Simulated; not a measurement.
Species: Mo XV. Configuration: [Ne] 3s1 3p6 3d10 4f1 (not the ground configuration). Method: scalar-relativistic Kohn-Sham, TASK exchange with Perdew-Wang LDA correlation, spin-unpolarised, spherical densities, finite nucleus; meta-GGA in the generalised Kohn-Sham scheme; Fermi nuclear charge, rms radius 4.4091 fm; computed with a radial shooting solver on a logarithmic mesh with Libxc functionals.

Radial electron density D(r) = 4 pi r^2 rho(r):

```
   r/bohr * D(r) (the largest magnitude, 64.1, reaches the edge; | marks zero)
 0.003761 |      *
 0.004858 |         *
 0.006275 |              *
 0.008106 |                    *
  0.01047 |                           *
  0.01342 |                                  *
  0.01733 |                                        *
  0.02239 |                                            *
  0.02892 |                                            *
  0.03736 |                                        *
  0.04826 |                                     *
  0.06234 |                                        *
  0.07989 |                                               *
   0.1032 |                                                      *
   0.1333 |                                                   *
   0.1722 |                                        *
   0.2224 |                                  *
   0.2873 |                                     *
   0.3682 |                                      *
   0.4756 |                           *
   0.6144 |            *
   0.7936 |   *
    1.025 |*
    1.324 |*
    1.697 *
    2.192 *
    2.832 *
```

D(r) has 3 maxima, at r = 0.0248, 0.110, 0.337 bohr, and minima at 0.0498, 0.226 bohr, inside which lie 2.03, 11.28 electrons.

The run behind this took 0.09 s (wall time) on one thread (processor not recorded).
